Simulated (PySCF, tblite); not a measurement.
Species: C6H11NOSi2.
SMILES with atom numbers: `[CH:1]#[C:2][C:3]#[C:4][Si@@H:5]([O:6][CH2:7][CH3:8])[SiH2:9][NH2:10]` (hydrogens: H11 on C1; H12 on Si5; H13, H14 on C7; H15, H16, H17 on C8; H18, H19 on Si9; H20, H21 on N10)

Cartesian coordinates in Å at the GFN2-xTB level; atoms count from 1:
```
atom  x, y, z in Å
C1     5.2792    0.6424    1.2703
C2     4.1106    0.3572    1.1910
C3     2.7930    0.0414    1.0904
C4     1.6135   -0.2378    1.0111
Si5   -0.1651   -0.7113    0.7590
O6    -0.9525    0.4358   -0.0882
C7    -1.1195    1.7914    0.2097
C8    -2.1219    2.4090   -0.7532
Si9   -0.3407   -2.5592   -0.5798
N10   -1.9397   -2.6105   -1.2220
H11    6.2965    0.8858    1.3414
H12   -0.6788   -0.7371    2.1434
H13   -1.4700    1.9014    1.2433
H14   -0.1494    2.2977    0.1291
H15   -1.7710    2.2989   -1.7764
H16   -2.2473    3.4653   -0.5314
H17   -3.0834    1.9095   -0.6594
H18    0.7194   -2.6312   -1.6062
H19   -0.2222   -3.7937    0.2042
H20   -2.3399   -1.7548   -1.5723
H21   -2.2196   -3.3834   -1.8046
```

Method used: PBE0/pcSseg-1 in PySCF (dipole) on a GFN2-xTB geometry, gas phase.

Take the most abundant isotopes and a rigid rotor. The values belong to one conformer with, in the numbering `[CH:1]#[C:2][C:3]#[C:4][Si@@H:5]([O:6][CH2:7][CH3:8])[SiH2:9][NH2:10]`, C4–Si5–O6–C7 -58°, Si5–O6–C7–C8 -170°, C4–Si5–Si9–N10 -160°, Si5–Si9–N10–H 44° and -177°.

(1) Give the principal moments of inertia and the rotational constants in MHz.

(2) Classify the top.

(3) What does the inertial defect say?

(4) Where do the levels up to J = 3 lie, in K?

(5) Predict some low-J microwave lines.

(6) Estimate the classical rotational partition function at 10 K, 25 K and 500 K.

Results:

(1) Ia = 486.13, Ib = 994.78, Ic = 1396.33 u·Å²; 505379 MHz·u·Å²/I gives A = 1040, B = 508.0, C = 361.9 MHz.

(2) An asymmetric top; Ray's κ = -0.569.

(3) Not planar: Δ = Ic − Ia − Ib = -84.58 u·Å². For a rigid frame Δ = −2 Σ m c², so Σ m c² = 42.29 u·Å² lies off the ab plane: 13.65 from hydrogen and 28.64 from heavier atoms. The atom farthest from that plane is 2.21 Å away.

(4) Above 0(0,0), as E/k:
J = 1: 1(0,1) 0.042, 1(1,1) 0.067, 1(1,0) 0.074
J = 2: 2(0,2) 0.124, 2(1,2) 0.144, 2(1,1) 0.165, 2(2,1) 0.241, 2(2,0) 0.243
J = 3: 3(0,3) 0.244, 3(1,3) 0.258, 3(1,2) 0.300, 3(2,2) 0.367, 3(2,1) 0.373, 3(3,1) 0.512, 3(3,0) 0.513
Those of J = 1 are B + C, A + C and A + B.

(5) The dipole components are |μa| = 0.41 D, |μb| = 1.16 D, |μc| = 0.89 D. The squared components, which scale the intensities, stand as 0.12 : 1.00 : 0.60 (a : b : c). Some lines, for components of 0.1 D or more:

```csv
type,branch,"J(Ka,Kc)",MHz,lower level (cm⁻¹)
c,Q,"2(1,2) ← 2(0,2)",412,0.086
a,Q,"2(1,1) ← 2(1,2)",438,0.100
b,R,"4(2,2) ← 3(3,1)",770,0.356
b,R,"3(1,2) ← 2(2,1)",1216,0.168
b,Q,"3(2,1) ← 3(1,2)",1520,0.208
b,Q,"4(1,3) ← 4(0,4)",1604,0.279
a,R,"2(1,1) ← 1(1,0)",1886,0.052
b,Q,"2(2,1) ← 2(1,2)",2033,0.100
c,R,"2(1,1) ← 1(0,1)",2564,0.029
b,Q,"4(3,2) ← 4(2,3)",3103,0.370
c,Q,"4(4,1) ← 4(3,1)",4173,0.474
c,R,"3(2,1) ← 2(1,1)",4330,0.115
b,R,"4(2,3) ← 3(1,2)",4853,0.208
c,R,"3(3,0) ← 2(2,0)",5625,0.169
c,R,"4(2,3) ← 3(1,3)",5727,0.179
b,R,"4(2,2) ← 3(1,3)",6075,0.179
c,R,"4(4,0) ← 3(3,0)",7715,0.356
```

(6) Point group C1, symmetry number σ = 1; q = (√π/σ)·√((kT/h)³/(ABC)), k/h = 20836.6 MHz/K: 12200 at 10 K, 48200 at 25 K, 4310000 at 500 K.

Its GFN2-xTB frequencies are all real (lowest 16 cm⁻¹). No vibrational averaging or centrifugal distortion is included, and the geometry carries the error of its method. A rigid rotor knows nothing of inversion at nitrogen or internal rotation, which can split or shift real lines. Quadrupole hyperfine structure (14N) is left out.

On an Arm Neoverse N1 with one thread, no GPU, shared host with 64 logical CPUs at a one-minute load of 60, this took 2.1 min wall (grids of density and orbitals included) and 1.1 GiB of memory at its peak. This is the PBE0/pcSseg-1 job that gave the dipole, with the shieldings it also computed.
